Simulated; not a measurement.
The gradient vanishes at this geometry of Ge2H5O (charge -1).

```xyz
8

O      0.2520    -0.6994    -1.0187
Ge     1.9540     0.2184    -0.7857
Ge    -1.0613    -0.3688     0.1084
H      2.0702    -0.0182     0.8382
H      1.3220     1.7149    -0.5265
H     -2.3145    -1.2359    -0.3022
H     -0.7074    -0.7419     1.5885
H     -1.5151     1.1310     0.0979
```
Charge -1, spin multiplicity 1.

A frequency calculation with PBE/def2-TZVPD, restricted follows. What does it show?

Minimum. Harmonic wavenumbers (cm⁻¹): 67, 120, 135, 392, 580, 587, 644, 701, 734, 821, 825, 840 (the lowest ones). Another start of this set ends 12.1 kcal/mol lower at this level ([OH][GeH2][GeH2-]; C1).
